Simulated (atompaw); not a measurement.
## Pseudopotential generation for P (Z = 15): PAW (atompaw), PBE, scalar-relativistic.

Input for atompaw 4.2.0.5:

```
P 15
GGA-PBE scalarrelativistic loggrid 1500 logderivrange -3 5 201
3 3 0 0 0 0
3 0 1.5
3 1 3.5
0 0 0
c
c
v
c
v
2
1.95 1.90 1.60 1.50
y
1.55
n
y
4.75
n
y
0.15
y
2.3
n
custom rrkj vanderbiltortho sinc
bessel
1.35
1.95
1.95
1.95
1.95
1.60
PWSCFOUT
UPFDX 0.0125d0 UPFXMIN -7.d0 UPFZMESH 15.d0
END
```

Command:

```bash
atompaw < P.input > P.log
```

Resulting log (summary file):

```
Completed calculations for P (AE)

 Exchange-correlation type: GGA, Perdew-Burke-Ernzerhof

 Radial integration grid is logarithmic
 r0 =   5.3031253E-04 h =   7.9546880E-03   n =      1500 rmax =   8.0000000E+01

 Scalar relativistic calculation

 AEatom converged in  29 iterations
   nz     =  15.00
   delta  =       1.722702761661E-17

 All Electron Orbital energies:
  n  l      occupancy      energy
  1  0      2.0000000E+00 -1.5324282E+02
  2  0      2.0000000E+00 -1.2845449E+01
  3  0      1.5000000E+00 -1.0532661E+00
  2  1      6.0000000E+00 -9.2070028E+00
  3  1      3.5000000E+00 -4.2594973E-01

 Total energy
   Total                    :     -683.49199518546095

 ---
 Completed calculations for P (SC)

 Exchange-correlation type: GGA, Perdew-Burke-Ernzerhof

 Radial integration grid is logarithmic
 r0 =   5.3031253E-04 h =   7.9546880E-03   n =      1500 rmax =   8.0000000E+01

 Scalar relativistic calculation

 SCatom converged in   1 iterations
   nz     =  15.00
   delta  =       6.882537084005E-18

 Valence Electron Orbital energies:
  n  l      occupancy      energy
   3  0      1.5000000E+00 -1.0532661E+00
   3  1      3.5000000E+00 -4.2594973E-01

 Total energy
   Total                    :     -683.49199518490821
   Valence                  :      -54.83148209428074

 PAW parameters:
       lmax =            2
         rc =    1.9637946544945331
        irc =         1034
   rc_shape =    1.9022761960382668
    rc_vloc =    1.6095458087946815
    rc_core =    1.5102767012112630
   Vloc: truncated form - Vps(r)=A.sin(qr)/r for r<rc
   Projector type: RRKJ pseudization + Vanderbilt ortho.
   Sinc^2 compensation charge shape zeroed at   1.9023E+00

 Number of basis functions     6
 No.   n  nodes  l      Energy         Cp coeff         Occ
  1    3    2    0   -0.1053266E+01 -0.6350808E+01  0.1500000E+01
  2  999    3    0    0.1550000E+01 -0.9989155E-02  0.0000000E+00
  3    3    1    1   -0.4259497E+00  0.1422725E+02  0.3500000E+01
  4  999    2    1    0.4750000E+01  0.9020482E+00  0.0000000E+00
  5  999    0    2    0.1500000E+00 -0.4048528E+02  0.0000000E+00
  6  999    1    2    0.2300000E+01 -0.2143637E+01  0.0000000E+00

 Eigenvalues of overlap operator (in the basis of projectors):
    1        1.15607528E-03
    2        3.71010242E-01
    3        4.08155619E-01
    4        4.43379629E+00
    5        1.04951365E+01
    6        1.51467156E+02

 Orbital leakage outside PAW augmentation regions
   orb  is_core?  %out_of_sphere
   1 0    T          -0.00
   2 0    T           0.01
   3 0    F          40.07
   2 1    T           0.02
   3 1    F          59.24

 Summary of PAW energies
   Total valence energy     :    -54.83168623799295
   Smooth energy            :     10.18281775294274
   One center               :    -65.01450399093569
   Smooth kinetic           :      5.29605687555203
   Vloc energy              :      0.71159053537504
   Smooth exch-corr         :     -3.42944047239915
   One-center xc            :    -42.50475130856525
```

The run took about 1.3 s on one core of a shared server CPU.
